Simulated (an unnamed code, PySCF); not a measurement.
Molecule: C2H6Cl2Si, net charge 0, singlet state. 
Structure (B3LYP-D3(BJ)/def2-TZVP (unnamed code) minimum search):
```xyz
11

C      1.3854    -1.5039    -0.2127
Si    -0.0233    -0.3285     0.0601
C     -1.5720    -1.1285     0.6940
Cl     0.5752     1.1190     1.4129
Cl    -0.4522     0.6172    -1.7303
H      1.1060    -2.2652    -0.9436
H      2.2631    -0.9743    -0.5841
H      1.6508    -1.9991     0.7234
H     -2.3596    -0.3877     0.8331
H     -1.9258    -1.8805    -0.0142
H     -1.3809    -1.6143     1.6529
```
Charge 0, spin multiplicity 1.

Total electronic energies in hartree. Cores are frozen in the correlated levels unless marked. No spin-orbit coupling. No relativistic terms. CBS(X,Y): correlation extrapolated as X^-3; Hartree-Fock from the larger set. The bracket is a focal-point correction in the basis named.

```csv
level,program,energy (Eh)
HF/aug-cc-pV(T+d)Z,unnamed code,-1287.39613
HF/def2-TZVPD,PySCF,-1287.37214
HF/aug-cc-pV(Q+d)Z,unnamed code,-1287.41010
RI-HF/cc-pV(Q+d)Z,unnamed code,-1287.40960
PBE/def2-TZVPD,unnamed code,-1289.28218
B97M-V/def2-TZVPD,unnamed code,-1289.62055
B3LYP-D3(BJ)/def2-TZVPD,unnamed code + dftd3,-1289.99994
PBE0/6-31G*,unnamed code,-1289.27663
BHLYP-D4/def2-TZVPD,unnamed code + dftd4,-1289.88998
TPSSh-D3(BJ)/def2-TZVPD,PySCF + dftd3,-1289.99457
M06-2X/def2-TZVPD,PySCF,-1289.83543
CAM-B3LYP/def2-TZVPD,unnamed code,-1289.91138
wB97M-V/def2-TZVPD,unnamed code,-1289.81469
B2GP-PLYP/def2-TZVPD,unnamed code,-1289.31508
MP2/6-31G*,unnamed code,-1287.84466
RI-MP2/aug-cc-pV(Q+d)Z,unnamed code,-1288.34235
RI-MP2/cc-pV(Q+d)Z,unnamed code,-1288.33363
SCS-MP2/cc-pVTZ,unnamed code,-1288.23669
CCSD/aug-cc-pV(D+d)Z,unnamed code,-1288.09984
CCSD/cc-pVTZ,unnamed code,-1288.30203
CCSD(T)/6-31G*,unnamed code,-1287.92159
CCSD(T) with core electrons (1s frozen past Ne)/cc-pwCVTZ,unnamed code,-1289.26409
"RI-MP2/CBS(cc-pV(T+d)Z,cc-pV(Q+d)Z)+[CCSD(T)-MP2]/cc-pV(T+d)Z",unnamed code,-1288.4867
```

Totals of different functionals don't rank their quality; only differences between species are comparable.
